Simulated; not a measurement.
An input meant for the cluster CoC₄ (charge 0, doublet; scaled by 0.92).

```yaml
crystal:
  periodic: [true, true, true]
  atoms:
    - {symbol: Co, position_ang: [-1.032114, -0.170656, 0.029826]}
    - {symbol: C, position_ang: [0.135711, -1.538945, 0.354077]}
    - {symbol: C, position_ang: [0.545277, 0.724160, -0.161203]}
    - {symbol: C, position_ang: [0.692614, -0.506334, 0.123396]}
    - {symbol: C, position_ang: [-0.341488, 1.491776, -0.346105]}
basis:
  gaussian: {orbitals: def2-SVPD}
magnetization: {spin_polarized: true, initial_magnetization: 1}
hamiltonian: {xc: {name: PBE}}
scf: {omitted_lower_state_checks: [starts]}
output: {forces: true}
```

```sh
$ dft run in.yaml --threads 4 --pin off --events-out ev --progress --plain --max-ram 8704MiB
```

Q: Predict how the program answers.

A: The input was rejected before any iteration. The species is marked periodic without a cell.
```
Error: YAML parse error: error: line 2 column 3: crystal: missing field `lattice` (a structure is typed as `lattice` and `atoms`, a molecule's as `atoms` in Å alone, or read from a run's directory, `checkpoint`)
 --> <input>:2:3
1 | crystal:
2 |   periodic: [true, true, true]
3 |   atoms:
4 |     - {symbol: Co, position_ang: [-1.032114, -0.170656, 0.029826]}
```

Time and hardware: the run behind this (5 atoms in its input) lasted 0.05 s of wall time on 4 threads of Arm Neoverse N1. The host was shared, so the time is rough. The program was a development build.
